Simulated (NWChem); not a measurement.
|  | SMILES | formula | geometry optimised at |
|---|---|---|---|
| A | [NH2][In]([OH])[Br] | InNH3OBr | PBE0/def2-SVP |
| B | O=C=[N][In]([F])[F] | CF2InNO | PBE0/def2-SVP |
| C | C[S][Al]([OH])[Cl] | CH4AlClOS | PBE0/def2-SVP |
| D | [CH3][Sc]([OH])[OH] | CH5O2Sc | PBE0/def2-SVP |

Task: Rank by dipole moment, lowest first, as NWChem gives it at Hartree-Fock/def2-SVP; def2 core potentials past Kr. Flexible species stand in one conformer each, which need not be the lowest.

Result: B (0.29 D), A (1.73 D), C (2.47 D), D (2.84 D)
